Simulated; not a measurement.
`C[SiH2]S[SiH](C)Cl` + `PS` → `C[SiH2]SP` + `C[SiH](S)Cl`  (ligand exchange at the Si–S bond)

Gas-phase electronic energies from the program, PBE0-D4/def2-TZVP geometries. CCSD(T)/CBS adds triple-zeta CCSD(T) − MP2 to the extrapolated MP2 energy (def2 sets, frozen cores). This one scheme is used for every species. Each species was taken in one conformer, which may not be the lowest.

| species | HF/def2-TZVPP energy (Eh) |
| --- | --- |
| `C[SiH2]S[SiH](C)Cl` | -1516.09109 |
| `PS` | -740.04451 |
| `C[SiH2]SP` | -1069.23872 |
| `C[SiH](S)Cl` | -1186.89575 |

Q: Work out ΔE.

A: ΔE = (-1069.23872) + (-1186.89575) − (-1516.09109) − (-740.04451) = 0.00113 Eh = +0.7 kcal/mol. CCSD(T)/CBS gives +1.8 kcal/mol.

Largest T1 diagnostic among the species: 0.012.

In def2-TZVPP, CCSD(T) changes the Hartree–Fock value by +0.9 kcal/mol (the triples alone add +0.1 kcal/mol) and MP2 changes it by +1.1 kcal/mol. The D4 term adds +1.5 kcal/mol with B3LYP and +0.9 kcal/mol with PBE0; it sums over pairs of atoms, weighted by their polarisabilities, and B3LYP, whose exchange is more repulsive, gets the larger term.

B3LYP here is the variant with VWN-RPA as its local correlation; programs differ in this.

Wall-clock times of runs on species here: PBE0-D4/def2-TZVP vibrational analysis (3 runs), 20 s to 2.1 min each. They ran on 2 to 4 threads of Arm Neoverse V1 or Arm Neoverse V2 (where recorded). Some shared hosts; development build.
